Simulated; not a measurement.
FK, singlet, at a GFN2-xTB geometry (such geometries of metal compounds can be far from the true shape).

The program was given this input:
Input:
```yaml
crystal:
  periodic: [false, false, false]
  atoms:
    - {symbol: K, position_ang: [-0.00000000, -0.00000000, -0.64992819]}
    - {symbol: F, position_ang: [0.00000000, 0.00000000, 1.37207062]}
basis:
  gaussian:
    orbitals: def2-TZVPP
hamiltonian:
  xc: pbe0
```

Problem. What does this run give for the number of basis functions, total energy?

Solution. 
```
Property                         Result
-------------------------  ------------
number of basis functions            64
total energy               -699.5839 Eh
```
